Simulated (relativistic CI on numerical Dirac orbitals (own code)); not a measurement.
## Electric-dipole lines of Fr XLVIII

Computed by Dirac-Coulomb-Breit CI, separate exchange-only KLI orbitals for each configuration, model QED (radiative potential, 1s self-energy scaled to tabulated hydrogen-like ionisation energies), unscaled Slater integrals (own radial code, finite nucleus).

CI space (outside the closed core [Ar] 3d10): 4s2 4p6 4d4, 4s2 4p6 4d3 4f, 4s2 4p5 4d5, 4s2 4p5 4d4 4f, 4s 4p6 4d5, 4s 4p6 4d4 4f, 4s2 4p6 4d3 5s, 4s2 4p6 4d2 4f 5s, 4s2 4p6 4d3 5p, 4s2 4p6 4d3 5d, 4s2 4p5 4d4 5s, 4p6 4d5 4f, 4s2 4p6 4d3 5f, 4s 4p6 4d3 4f 5s, 4s2 4p6 4d2 5s 5p, 4s2 4p6 4d3 6s, 4s2 4p6 4d3 6p, 4p6 4d5 5p, 4p6 4d6, 4p5 4d7, 4p5 4d6 4f, 4s2 4p6 4d2 5s2, 4s2 4p6 4d 4f 5s2, 4s2 4p5 4d2 4f 5s2, 4s 4p6 4d2 4f 5s2. Double excitations out of closed p, d and f shells are left out; levels of such configurations are missing from the list, as are those of other unlisted configurations, and high levels can miss mixing partners. These lack a partner that the ground configuration has and come out too high: 4s2 4p5 4d4 5s.

```
λ vac (nm)                  Lower                       Upper   A (s⁻¹)  E lower (Ry)  E upper (Ry)
    2.7052   4s2 4p6 4d4 3F_4 [3]     4s2 4p5 4d5 3D°_3 [383]  6.20e+12        3.2777       36.9630
    2.7240   4s2 4p6 4d4 3F_3 [5]     4s2 4p5 4d5 3D°_3 [383]  2.85e+12        3.5094       36.9630
    2.7365   4s2 4p6 4d4 5D_2 [4]     4s2 4p5 4d5 5P°_2 [382]  3.87e+12        3.3976       36.6979
    2.7700   4s2 4p6 4d4 3H_4 [8]     4s2 4p5 4d5 3H°_5 [395]  1.79e+12        6.0771       38.9747
    2.7880  4s2 4p6 4d4 3H_5 [10]     4s2 4p5 4d5 3H°_5 [395]  2.39e+12        6.2889       38.9747
    2.7957  4s2 4p6 4d4 1I_6 [11]     4s2 4p5 4d5 3H°_6 [397]  4.18e+12        6.4151       39.0103
    2.8063   4s2 4p6 4d4 3H_4 [8]     4s2 4p5 4d5 3D°_3 [390]  2.75e+12        6.0771       38.5489
    3.6618   4s2 4p6 4d4 3F_4 [3]  4s2 4p6 4d3 4f 3G°_4 [211]  1.35e+12        3.2777       28.1633
    3.6833   4s2 4p6 4d4 3P_0 [1]   4s2 4p6 4d3 4f 3D°_1 [95]  3.03e+12        0.0000       24.7406
    3.6914   4s2 4p6 4d4 3H_4 [8]  4s2 4p6 4d3 4f 3G°_4 [305]  1.64e+12        6.0771       30.7636
    3.6919   4s2 4p6 4d4 3P_0 [1]      4s2 4p5 4d5 5P°_1 [91]  2.11e+12        0.0000       24.6827
    3.6962   4s2 4p6 4d4 3F_3 [5]  4s2 4p6 4d3 4f 3G°_4 [211]  3.36e+12        3.5094       28.1633
    3.6988   4s2 4p6 4d4 3H_4 [8]  4s2 4p6 4d3 4f 3I°_5 [304]  1.28e+12        6.0771       30.7142
    3.6999   4s2 4p6 4d4 3F_4 [3]  4s2 4p6 4d3 4f 1H°_5 [201]  3.05e+12        3.2777       27.9072
    3.7032   4s2 4p6 4d4 5D_1 [2]  4s2 4p6 4d3 4f 3D°_2 [183]  1.38e+12        2.8024       27.4097
    3.7083   4s2 4p6 4d4 5D_1 [2]  4s2 4p6 4d3 4f 5P°_1 [182]  3.83e+12        2.8024       27.3760
    3.7106   4s2 4p6 4d4 5D_2 [7]  4s2 4p6 4d3 4f 5P°_1 [299]  3.75e+12        5.9663       30.5247
    3.7144   4s2 4p6 4d4 3F_4 [3]  4s2 4p6 4d3 4f 3I°_5 [199]  1.37e+12        3.2777       27.8108
    3.7178  4s2 4p6 4d4 3H_5 [10]  4s2 4p6 4d3 4f 3H°_6 [307]  2.36e+12        6.2889       30.7999
    3.7275   4s2 4p6 4d4 5D_2 [4]  4s2 4p6 4d3 4f 3D°_3 [200]  1.29e+12        3.3976       27.8451
    3.7293  4s2 4p6 4d4 3F_3 [13]  4s2 4p6 4d3 4f 3F°_4 [317]  1.65e+12        6.5986       31.0342
    3.7300   4s2 4p6 4d4 3F_4 [3]  4s2 4p6 4d3 4f 3F°_4 [195]  3.51e+12        3.2777       27.7087
    3.7350  4s2 4p6 4d4 1I_6 [11]  4s2 4p6 4d3 4f 1K°_7 [308]  3.98e+12        6.4151       30.8131
    3.7385  4s2 4p6 4d4 3G_4 [14]  4s2 4p6 4d3 4f 3H°_5 [316]  3.04e+12        6.6388       31.0140
    3.7690  4s2 4p6 4d4 3H_5 [10]  4s2 4p6 4d3 4f 5F°_5 [296]  1.18e+12        6.2889       30.4667
    3.7789  4s2 4p6 4d4 1D_2 [18]  4s2 4p6 4d3 4f 1F°_3 [344]  2.52e+12        7.8904       32.0053
    3.8479  4s2 4p6 4d4 3G_5 [23]  4s2 4p6 4d3 4f 3H°_6 [359]  1.86e+12        9.5485       33.2308
    3.8535  4s2 4p6 4d4 3H_6 [24]  4s2 4p6 4d3 4f 3I°_7 [358]  2.86e+12        9.5753       33.2228
    3.8706  4s2 4p6 4d4 1G_4 [30]  4s2 4p6 4d3 4f 1H°_5 [371]  2.76e+12       10.5751       34.1184
    3.9568  4s2 4p6 4d4 1I_6 [11]  4s2 4p6 4d3 4f 3I°_6 [262]  8.94e+11        6.4151       29.4453
```

Terms are leading LS components. Brackets give the number of a level in order of energy, since labels repeat. The list gives strong lines, with weight on those to low levels, without lines whose two gauges differ by over a factor of 2.5, among the lowest 400 of 8791 levels, so that lines to higher ones, which can be the strongest, are missing. Levels whose partners in the same complex of configurations lie outside the list can be far off, and so can their lines. Rates are taken at the computed energies, electric ones in the length gauge.

At this charge energies of transitions that change n are usually good to better than 1 %, and those within a shell (Δn = 0) to a few per cent.

LS names give the leading component of a level, which can be under half, so a name can repeat, a term be missing and a line seem to break the LS rules.

Cost: the run behind this needed 19 s of wall time on one thread of AMD EPYC 7R43 (Zen 3). The host was shared with other jobs.
